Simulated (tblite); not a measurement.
Species: C3H11NSi2.
Numbering: `[NH2:1][Si@@H:2]([SiH3:3])[CH:4]1[CH2:5][CH2:6]1` (hydrogens: H7, H8 on N1; H9 on Si2; H10, H11, H12 on Si3; H13 on C4; H14, H15 on C5; H16, H17 on C6)

Computed with GFN2-xTB (tblite), gas phase: Langevin dynamics at 600 K from the optimised GFN2-xTB geometry, time step 0.5 fs, friction 0.01 fs⁻¹, 2000 steps. The instantaneous temperature is 2·E(kin)/(3Nk) with all 3N coordinates.

```
t (fs)  T (K)  E(pot) above start (eV)  N1–Si2 (Å)  Si2–Si3 (Å)  Si2–C4 (Å)  C4–C5 (Å)  C5–C6 (Å)  N1–H7 (Å)  N1–Si2–C4–C5 (°)
     0    518                    0.000       1.729        2.305       1.888      1.502      1.492      1.007               -41
    25    409                    0.816       1.733        2.351       1.854      1.476      1.565      0.980               -45
    50    496                    0.903       1.739        2.375       1.938      1.576      1.494      1.052               -33
    75    548                    0.835       1.770        2.258       1.855      1.530      1.515      0.980               -22
   100    472                    0.810       1.702        2.314       1.917      1.513      1.467      1.051               -12
   125    478                    1.203       1.800        2.352       1.840      1.553      1.497      0.998               -19
   150    485                    0.917       1.730        2.300       1.896      1.503      1.530      0.986               -23
   175    488                    1.211       1.699        2.331       1.885      1.560      1.487      1.040               -23
   200    542                    1.030       1.738        2.428       1.892      1.515      1.487      1.026               -19
   225    392                    1.175       1.765        2.238       1.988      1.471      1.512      0.989               -27
   250    657                    0.831       1.721        2.385       1.904      1.555      1.493      1.044                -8
   275    586                    1.157       1.745        2.331       1.896      1.539      1.563      0.987                 9
   300    518                    1.295       1.793        2.328       1.914      1.532      1.635      0.992                10
   325    462                    1.421       1.691        2.261       1.921      1.489      1.498      1.024                 9
   350    553                    1.018       1.750        2.397       1.912      1.538      1.470      1.018                10
   375    550                    1.140       1.733        2.438       1.863      1.525      1.578      0.983                -4
   400    655                    0.941       1.732        2.324       1.915      1.504      1.533      1.031                -4
   425    597                    1.225       1.734        2.244       1.819      1.452      1.482      0.992                 8
   450    673                    1.232       1.752        2.385       1.917      1.572      1.446      1.063                16
   475    559                    1.135       1.751        2.235       1.836      1.524      1.462      0.975                -5
   500    533                    1.625       1.737        2.392       1.928      1.495      1.498      1.036                 6
   525    669                    1.665       1.717        2.458       1.803      1.557      1.555      1.009                13
   550    747                    1.188       1.753        2.286       1.995      1.585      1.538      1.004                31
   575    654                    1.431       1.773        2.289       1.796      1.500      1.529      0.986                41
   600    912                    0.964       1.740        2.309       2.015      1.593      1.470      1.030                47
   625    775                    1.468       1.749        2.422       1.880      1.510      1.545      1.015                28
   650    640                    1.974       1.806        2.455       2.037      1.488      1.546      0.998                49
   675    965                    1.455       1.703        2.332       1.888      1.530      1.495      1.021                62
   700    778                    1.801       1.788        2.254       1.943      1.525      1.447      1.012                72
   725    693                    2.080       1.760        2.533       1.888      1.443      1.443      1.068                77
   750   1123                    1.696       1.750        2.263       2.021      1.496      1.459      0.986                57
   775   1080                    1.014       1.748        2.355       1.975      1.480      1.477      1.027                54
   800    785                    1.248       1.698        2.391       1.977      1.424      1.439      0.983                63
   825    794                    1.170       1.824        2.210       1.882      1.514      1.432      1.044                68
   850    693                    1.268       1.742        2.393       1.904      1.497      1.511      0.968                65
   875    749                    1.096       1.664        2.336       1.905      1.403      1.449      1.033                77
   900    688                    1.296       1.793        2.215       1.898      1.483      1.425      1.019                82
   925    872                    0.886       1.798        2.443       1.909      1.488      1.497      1.021                90
   950    632                    1.287       1.679        2.382       1.930      1.458      1.526      1.033                91
   975    575                    1.585       1.896        2.244       1.944      1.455      1.439      0.979                96
  1000    634                    1.239       1.707        2.410       1.956      1.536      1.422      0.994                85
```

**Question.** From 500 fs on, how do temperature and potential energy compare with equipartition?

**Answer.** The mean temperature of these 21 frames is 762 K against the target 600 K, and the mean potential energy 1.40 eV against 45 × kT/2 = 1.16 eV for 45 classical harmonic modes. For 17 atoms in a canonical ensemble the temperature itself scatters by T·√(2/(3N)) = 119 K; here its standard deviation is 151 K. These frames run hotter than the target by 27 %; at their own mean temperature equipartition would give 1.48 eV. The whole run lasts only 10 friction times of 100 fs, so these averages carry a wide statistical error.

**Question.** What are the kinetic and total energies of the listed frame with the highest potential energy?

**Answer.** The one at 725 fs, 2.080 eV above the start. Its kinetic energy is 3NkT/2 = 1.523 eV at 693 K, so the sum is 3.60 eV; over the listed frames the sum runs from 1.14 to 4.16 eV, since the thermostat adds and removes energy.

**Question.** How much do the listed bonds fluctuate from 500 fs on?

**Answer.** 
```
   bond  at the start (Å)  mean (Å)  standard deviation (Å)
 N1–Si2             1.729     1.754                   0.052
Si2–Si3             2.305     2.351                   0.086
 Si2–C4             1.888     1.927                   0.062
  C4–C5             1.502     1.498                   0.046
  C5–C6             1.492     1.483                   0.043
  N1–H7             1.007     1.013                   0.024
```

The motion is classical and holds no zero-point motion.

The cost below is that of the whole dynamics run. The run took 13 s on an Arm Neoverse V2 with one thread, shared host.
